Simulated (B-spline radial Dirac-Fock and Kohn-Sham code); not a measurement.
Magnetic form factor of the 5d shell of Cm²⁵⁺

System: the Cm²⁵⁺ ion, configuration [Xe] 4f14 5d3.

Input file task.json (cfg lists n, l and occupation; rrms is the nuclear radius in fm):

```json
{"items": [{
  "Z": 96,
  "q": 25,
  "cfg": [[1, 0, 2], [2, 0, 2], [2, 1, 6], [3, 0, 2], [3, 1, 6], [3, 2, 10], [4, 0, 2], [4, 1, 6], [4, 2, 10], [4, 3, 14], [5, 0, 2], [5, 1, 6], [5, 2, 3]],
  "A": 247,
  "rrms": 5.8153,
  "do": ["scatter"],
  "s": [0.0, 0.07, 0.08, 0.1, 0.11, 0.13, 0.16, 0.18, 0.22, 0.25, 0.3, 0.35, 0.41, 0.48, 0.57, 0.66, 0.78, 0.92, 1.08, 1.26, 1.48, 1.74, 2.04],
  "pz": [0, 0.1, 0.14, 0.2, 0.27, 0.38, 0.53, 0.75, 1.0, 1.5, 2.0, 2.9, 4.0, 5.6, 7.8, 11.0, 15.0, 21.0, 30.0, 42.0, 58.0],
  "hv_scatter": [2000, 8047.8, 17479.3, 20000, 50000, 100000, 500000, 1000000]
}]}
```

Run with: `python xray_run.py task.json out`

The computed values come from a radial atomic solver: configuration-average Dirac-Fock orbitals. ⟨j_K⟩ is the integral of the 5d radial density with the spherical Bessel function j_K(4πsr), s = sin θ/λ.

```
s (Å⁻¹)     ⟨j0⟩     ⟨j2⟩    ⟨j4⟩
      0   1.0000   0.0000  0.0000
   0.07   0.9799   0.0080  0.0000
   0.08   0.9738   0.0104  0.0000
    0.1   0.9593   0.0162  0.0001
   0.11   0.9509   0.0195  0.0001
   0.13   0.9320   0.0269  0.0003
   0.16   0.8985   0.0398  0.0006
   0.18   0.8731   0.0496  0.0009
   0.22   0.8155   0.0712  0.0019
   0.25   0.7673   0.0887  0.0031
    0.3   0.6801   0.1194  0.0062
   0.35   0.5874   0.1499  0.0107
   0.41   0.4745   0.1837  0.0184
   0.48   0.3479   0.2157  0.0306
   0.57   0.2053   0.2401  0.0506
   0.66   0.0951   0.2433  0.0735
   0.78   0.0038   0.2176  0.1034
   0.92  -0.0327   0.1595  0.1282
   1.08  -0.0172   0.0850  0.1350
   1.26   0.0222   0.0217  0.1158
   1.48   0.0528  -0.0100  0.0716
```

Radial moments of the shell: ⟨r²⟩ = 0.5620, ⟨r⁴⟩ = 0.4393, ⟨r⁶⟩ = 0.4385 in powers of bohr.
